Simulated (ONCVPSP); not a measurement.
## Cutoff test, indium, ONCV

ONCVPSP 4.0.1 input, shortened (lines: element, Z, core and valence counts, functional; n l f; lmax; l rc ep ncon nbas qcut; lloc lpopt rc5 dvloc0; l nproj debl; icmod fcfact rcfact), PBE, scalar-relativistic:

```
  In 49.00    9    2        4      upf
    1    0    2.00
    2    0    2.00
    2    1    6.00
    3    0    2.00
    3    1    6.00
    3    2   10.00
    4    0    2.00
    4    1    6.00
    4    2   10.00
    5    0    2.00
    5    1    1.00
    2
    0    2.25    0.00    4    9    3.40
    1    2.75    0.00    4    8    3.20
    2    2.95    0.14    4    9    3.60
    4    5    1.65    4.00
    0    2    2.70
    1    2    0.50
    2    3    0.70
    3    2.00    1.05
```

Task: For each optimised wave give the share of its norm inside rc, the residual kinetic energy above qcut (Ha) and the cutoffs (Ha) for errors of 10, 1, 0.1 and 0.01 mHa per electron.

Result:

```csv
wave,norm inside rc,residual KE,10 mHa,1 mHa,0.1 mHa,0.01 mHa
5s,0.400,3.7e-04,3.4,5.1,14.3,43.4
s projector 2,0.136,1.6e-02,6.0,11.0,35.6,56.4
5p,0.297,1.1e-04,0.9,3.3,5.6,22.7
p projector 2,0.240,3.2e-04,1.7,4.2,6.6,17.3
d projector 1,0.091,9.1e-05,0.8,3.8,6.7,32.0
d projector 2,0.299,2.3e-02,7.8,38.2,46.1,60.3
d projector 3,0.200,9.0e-02,9.6,39.9,56.5,75.2
```

The occupied waves need 5.1 Ha and 14 Ha for 1 and 0.1 mHa. The cutoffs count occupied waves only; projector 3 of the d channel, the hardest unoccupied one, needs 40 Ha at the loose tolerance. Note: ghosts flagged at negative energy: d at -19.0 eV; GHOST(+) flagged for s at 97.8 eV. A true bound ghost makes a file unfit for plane-wave use.

The ONCVPSP run behind this took 3.6 s of wall time on one thread (processor not recorded).
